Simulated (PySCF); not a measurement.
# How the method moves the HOMO and LUMO of `[H]/N=C\C(=C)[SiH2]F`

Species: C₃H₆FNSi.
Z-matrix (Å and degrees, PBE0-D3(BJ)/def2-SVP geometry), rows numbered from 1:
```
C 
C   1  1.3448
C   2  1.4787  1  119.67
N   3  1.2702  2  128.02  1  -170.06
Si  2  1.8717  1  119.24  3   176.79
F   5  1.6331  2  108.82  1   135.67
H   1  1.0946  2  122.31  3   178.63
H   1  1.0970  2  121.27  3    -0.89
H   3  1.1061  2  114.73  1     9.29
H   4  1.0266  3  111.44  2     1.40
H   5  1.4876  2  109.38  1    16.61
H   5  1.4892  2  111.69  1  -107.08
```

Basis pcSseg-1 throughout (PySCF), one geometry. Isolated species at its PBE0-D3(BJ)/def2-SVP geometry (one conformer only).

Task: How do the orbital energies, the gap and the dipole change with the method?

Result: 
| method | kind | HOMO (eV) | LUMO (eV) | gap (eV) | μ (D) | SCF cycles |
| --- | --- | --- | --- | --- | --- | --- |
| BLYP | GGA | -6.08 | -2.58 | 3.49 | 3.37 | 16 |
| OPBE | GGA | -6.19 | -2.68 | 3.51 | 3.39 | 17 |
| PBE | GGA | -6.20 | -2.76 | 3.44 | 3.39 | 16 |
| B97-D | GGA | -6.23 | -2.66 | 3.58 | 3.45 | 16 |
| LDA | LDA | -6.29 | -3.01 | 3.28 | 3.52 | 15 |
| BP86 | GGA | -6.33 | -2.86 | 3.47 | 3.44 | 16 |
| KT3 | GGA | -6.41 | -2.67 | 3.74 | 3.36 | 16 |
| KT2 | GGA | -6.42 | -2.71 | 3.71 | 3.41 | 17 |
| B3LYP | global hybrid | -7.51 | -1.98 | 5.52 | 3.60 | 14 |
| B97-2 | global hybrid | -7.51 | -1.85 | 5.66 | 3.65 | 14 |
| PBE0 | global hybrid | -7.78 | -1.80 | 5.98 | 3.67 | 13 |
| mPW1PW91 | global hybrid | -7.82 | -1.82 | 6.00 | 3.70 | 13 |
| BHandHLYP | global hybrid | -9.08 | -0.66 | 8.42 | 3.88 | 13 |
| CAM-B3LYP | range-separated hybrid | -9.19 | -0.61 | 8.58 | 3.71 | 13 |
| wB97X-D | range-separated hybrid | -9.71 | -0.02 | 9.70 | 3.77 | 14 |
| HF | Hartree–Fock | -10.42 | 2.08 | 12.50 | 4.21 | 11 |
| LC-wPBE | range-separated hybrid | -10.57 | 0.47 | 11.05 | 3.78 | 14 |

The HOMO spans 4.50 eV, from BLYP down to LC-wPBE, and the gap runs from 3.28 eV (LDA) to 12.50 eV (HF). Over the methods BLYP (0 %), OPBE (0 %), PBE (0 %), B97-D (0 %), LDA (0 %), BP86 (0 %), KT3 (0 %), KT2 (0 %), B3LYP (20 %), B97-2 (21 %), PBE0 (25 %), mPW1PW91 (25 %), BHandHLYP (50 %), HF (100 %), a straight line through the gap against the share of exact exchange rises by 0.92 eV for each 10 % (correlation coefficient 0.998). The dipole ranges from 3.36 D (KT3) to 4.21 D (HF). This basis has no diffuse functions.

Cost: 16 timed runs behind this (inputs of 12 atoms) took 3.4 to 14 s of wall time each (median 10 s), on one thread of Intel Xeon 6975P-C. Of these: HF/pcSseg-1 NMR shielding, 3.4 s; BHandHLYP/pcSseg-1 NMR shielding, 7.2 s; LDA/pcSseg-1 NMR shielding, 8.9 s; BLYP/pcSseg-1 NMR shielding, 11 s; KT3/pcSseg-1 NMR shielding, 12 s; LC-wPBE/pcSseg-1 NMR shielding, 14 s. Each time covers all that its run computed. The hosts were shared with other jobs.
